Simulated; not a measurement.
The Al1–H2 bond of AlH5O (SMILES O.[AlH3]) is stretched (multiplicity 1, the rest rigid).
Geometry at rest (charge 0, multiplicity 1):
```
atom    x (Å)    y (Å)    z (Å)
----  -------  -------  -------
Al    -0.6979   0.3557  -0.1088
H     -0.9357   0.8594   1.3803
H     -0.1970   1.4363  -1.1709
H     -1.5082  -0.8913  -0.6710
O      1.0645  -0.6119   0.2251
H      1.7612  -0.0706   0.6184
H      1.4368  -1.0625  -0.5438
```

Correlated levels freeze the cores.

Programs: an electronic-structure code (Gaussian orbitals). Values without a source in brackets are computed.

FIC-MRCISD+Q on CASSCF(2,2)/cc-pV(T+d)Z, total energies (hartree):

```tsv
R (Å)	CASSCF	MRCISD	weight c² of the reference
1.590	-319.745982	-320.091150	0.91002
2.782	-319.664874	-320.000082	0.91175
5.087	-319.618504	-319.949221	0.91302
```

Add the Davidson correction (E_MRCISD − E_CASSCF)(1 − c²)/c² and give the energies above the first point at the three levels.


Corrections (hartree): -0.034129, -0.032446, -0.031505. Above the first point (kcal/mol):
- R = 2.782 Å: CASSCF 50.9, MRCISD 57.1, with the correction 58.2
- R = 5.087 Å: CASSCF 80.0, MRCISD 89.1, with the correction 90.7

The program is a code for electronic structure.
